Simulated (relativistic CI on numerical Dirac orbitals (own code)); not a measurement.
**Slater and spin-orbit integrals, Bh LXXXIV**

Method of calculation: Dirac-Coulomb-Breit CI, orbitals from a KLI potential per configuration, model QED (radiative potential, 1s self-energy scaled to tabulated hydrogen-like ionisation energies), unscaled Slater integrals (own radial code, finite nucleus).

Slater integrals F^k, G^k are unscaled and averaged over j, outside the closed core [Ne]; ζ comes from projecting the Hamiltonian with its Breit term on Σ l·s of the shell.

- 3s2 3p6 3d6: F^2(3d,3d) = 940690, F^4(3d,3d) = 607320, ζ(3d) = 1.2877e+06 cm⁻¹; <r>(3d) = 0.1083, <r^2>(3d) = 0.0136 (bohr units).
- 3s2 3p5 3d7: ζ(3p) = 1.1609e+07, F^2(3d,3d) = 940060, F^4(3d,3d) = 606890, F^2(3p,3d) = 824750, G^1(3p,3d) = 882480, G^3(3p,3d) = 584550, ζ(3d) = 1.2821e+06 cm⁻¹; <r>(3p) = 0.1171, <r^2>(3p) = 0.0161, <r>(3d) = 0.1084, <r^2>(3d) = 0.01362 (bohr units).
- 3s2 3p4 3d8: F^2(3p,3p) = 805270, ζ(3p) = 1.161e+07, F^2(3d,3d) = 939410, F^4(3d,3d) = 606440, F^2(3p,3d) = 824480, G^1(3p,3d) = 882560, G^3(3p,3d) = 584490, ζ(3d) = 1.2765e+06 cm⁻¹; <r>(3p) = 0.1171, <r^2>(3p) = 0.01611, <r>(3d) = 0.1084, <r^2>(3d) = 0.01363 (bohr units).

Question: Give the Racah parameters of the d shell in 3s2 3p6 3d6.

Answer: B = F²/49 − 5F⁴/441 = 12312 cm⁻¹ and C = 35F⁴/441 = 48200 cm⁻¹.

Averages of the first 10 configurations, taken without configuration mixing, which lowers the lowest level and can move excited configurations by several eV; other configurations of the list can lie among them:

| Configuration | Parity | States | Average energy above the lowest level (eV) |
| --- | --- | --- | --- |
| 3s2 3p6 3d6 | even | 210 | 653.5 |
| 3s2 3p5 3d7 | odd | 720 | 2178.4 |
| 3s2 3p4 3d8 | even | 675 | 3716.7 |
| 3s 3p6 3d7 | even | 240 | 4047.7 |
| 3p6 3d8 | even | 45 | 7460.4 |
| 3s 3p5 3d8 | odd | 540 | 5569.8 |
| 3s2 3p6 3d5 4s | even | 504 | 4783.7 |
| 3s2 3p6 3d5 4p | odd | 1512 | 5500.1 |
| 3s2 3p4 3d7 4s | even | 3600 | 7819.8 |
| 3s2 3p6 3d5 4d | even | 2520 | 6095.6 |

Run time: the calculation behind this needed 2.4 s of wall time on one thread (processor not recorded).
